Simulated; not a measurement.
A made-up structure of C2H5NSi, closed shell:

```xyz
9
angstrom
C 1.2782 -0.4168 0.4713
C 0.1995 0.0469 -0.0276
N -0.0415 1.1191 -1.0149
Si -0.1540 -1.2645 1.1319
H -0.5444 0.7430 -1.8186
H -0.6333 1.8412 -0.6041
H 0.8411 1.5288 -1.3207
H -0.3969 -2.6559 0.6981
H -0.5333 -0.9955 2.5343
```

It is relaxed with PBE-D4/def2-SVP and then PBE0-D4/def2-TZVP. Atoms count as bonded within 1.22 times the sum of their covalent radii (H–H: 0.88 Å). The end point is not checked to be a true minimum.

Task: Does its bonding change? (Judge from chemistry; the calculation decides.)

Result: Computed: No: no bond forms or breaks.

Where it ends: The first stage lowers the energy by 0.43 eV in 6 steps. It ends as C₂H₅NSi ([NH3][C]1[C][SiH2]1):
| atom | x (Å) | y (Å) | z (Å) |
| --- | --- | --- | --- |
| C1 | 1.4088 | -0.3315 | 0.4037 |
| C2 | 0.1960 | 0.0222 | -0.0056 |
| N3 | -0.0784 | 1.1030 | -1.0031 |
| Si4 | -0.0662 | -1.2776 | 1.1502 |
| H5 | -0.5561 | 0.7446 | -1.8305 |
| H6 | -0.6464 | 1.8519 | -0.6058 |
| H7 | 0.8438 | 1.4747 | -1.2711 |
| H8 | -0.4765 | -2.6353 | 0.7047 |
| H9 | -0.6096 | -1.0057 | 2.5071 |

Labels in which every atom is bracketed show which atoms are joined, not bond orders.

For scale, one of the runs: PBE0-D4/def2-TZVP relaxation, 160 basis functions, launched by `dft run in.yaml --threads 2 --pin off --events-out ev --progress --plain --max-ram 4352MiB`. Hardware: 2 CPU threads of an Arm Neoverse V2, shared host. Wall time about 25 s.
